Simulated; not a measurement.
No74+, configuration [Ar] 3d10. All-electron calculation, scalar-relativistic Kohn-Sham, BLYP, spin-polarised, spherical densities, point nucleus. Program: a radial shooting solver on a logarithmic mesh with Libxc functionals.

Unscreened Slater integrals over Kohn-Sham orbitals (eV). They are taken over the spin-up orbitals.

F0(3d,3d): 209.53
F2(3d,3d): 107.76
F4(3d,3d): 69.581
F0(3d,3p): 196.63
F2(3d,3p): 94.502
G1(3d,3p): 102.62
G3(3d,3p): 68.203
F0(3d,3s): 201.82
G2(3d,3s): 87.014
F0(3p,3p): 189.48
F2(3p,3p): 94.105
F0(3p,3s): 193.40
G1(3p,3s): 125.94
F0(3s,3s): 198.04

Cost: the run behind this took 0.15 s of wall time on one thread (processor not recorded).
